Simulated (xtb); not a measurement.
xtb input:

```bash
xtb mol.xyz --gfn 1 --sp --chrg 0 --uhf 1
```
mol.xyz:
```
11

C     -2.22668425    -0.13517581    -0.01903695
C     -0.74225317    -0.20239316     0.14181721
C     -0.01911908    -1.02540948     0.96438830
C      1.36205259    -0.77820648     0.82236165
C      1.74568159     0.16972963    -0.04511369
S      0.30454438     0.83879899    -0.76989646
H     -2.61582906     0.85256276     0.23739355
H     -2.70184060    -0.86471889     0.63675909
H     -2.53158165    -0.35466550    -1.04455126
H     -0.46242922    -1.75657614     1.62380616
H      2.72090424     0.53134573    -0.32156334
```

**Question.** Which total energy does the run end on?

**Answer.** -16.84215 Eh (GFN1-xTB).
